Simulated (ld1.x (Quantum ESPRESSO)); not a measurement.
lithium (Li) TM: all-electron and pseudo phase curves

* Element: Li (Z = 3)
* Generator: ld1.x (Quantum ESPRESSO) 7.5
* Type: norm-conserving Troullier–Martins (Kleinman–Bylander form)
* Functional: LDA (PZ)
* Relativity: scalar-relativistic
* Frozen core: none
* Valence charge: 3
* Reference configuration: 1s2 2s1 2p0
* Partial waves: 1s (bound): rc 0.55 bohr; 2p (bound, empty): rc 4.20 bohr; 3d channel at 0.4 Ry: rc 4.55 bohr
* Local potential: the d channel
* Core correction: none

Occupied shells without a wave of their own: 2s. They enter only through the test configuration that unscreens the potential.

The phase is arctan(r·u′/u) with u = r·R(r), unwrapped; energies in Ry, scanned from -6 to 5 Ry. A pole is an energy at which the radial function vanishes at the test radius. The pseudo phase is shifted by a multiple of π to meet the all-electron one at the reference energy, and phase errors are pseudo minus all-electron; the curves can meet again beyond the range given. Levels narrower than the energy grid can be missing from the lists of poles.

**Question.** For each channel, where are the poles, and over which energies does the pseudopotential scatter like the atom?

**Answer.**

| channel | radius (bohr) | reference energy (Ry) | poles, all-electron | poles, pseudo | unbroken range about the reference energy with phases within 0.05 rad | phase error 1 Ry above the reference energy (rad) |
| --- | --- | --- | --- | --- | --- | --- |
| s | 4.93 | -3.76 | -0.01, 1.59, 4.16 | 0.05, 1.81, 4.57 | below -0.4 | +0.000 |
| p | 4.93 | -0.08 | 0.17, 1.51, 3.73 | 0.17, 1.62, 4.22 | below 0.6 | +0.109 |
| d | 4.93 | 0.40 | 0.89, 2.75 | 0.89, 2.85 | below 1.5 | +0.018 |

Phases in the d channel:

| E (Ry) | all-electron | pseudo |
| --- | --- | --- |
| -6.00 | 1.488 | 1.488 |
| -5.48 | 1.484 | 1.485 |
| -4.96 | 1.480 | 1.480 |
| -4.44 | 1.475 | 1.475 |
| -3.92 | 1.469 | 1.469 |
| -3.40 | 1.462 | 1.462 |
| -2.88 | 1.452 | 1.452 |
| -2.36 | 1.440 | 1.440 |
| -1.84 | 1.424 | 1.424 |
| -1.32 | 1.399 | 1.399 |
| -0.80 | 1.354 | 1.354 |
| -0.28 | 1.244 | 1.244 |
| 0.24 | 0.275 | 0.276 |
| 0.76 | -1.503 | -1.502 |
| 1.28 | -1.755 | -1.746 |
| 1.80 | -3.918 | -3.666 |
| 2.32 | -4.619 | -4.597 |
| 2.84 | -4.727 | -4.711 |
| 3.36 | -4.827 | -4.794 |
| 3.88 | -5.363 | -5.005 |
| 4.40 | -7.661 | -7.483 |
| 4.92 | -7.798 | -7.763 |

Timing: the run behind this took 0.67 s on one thread (processor not recorded).
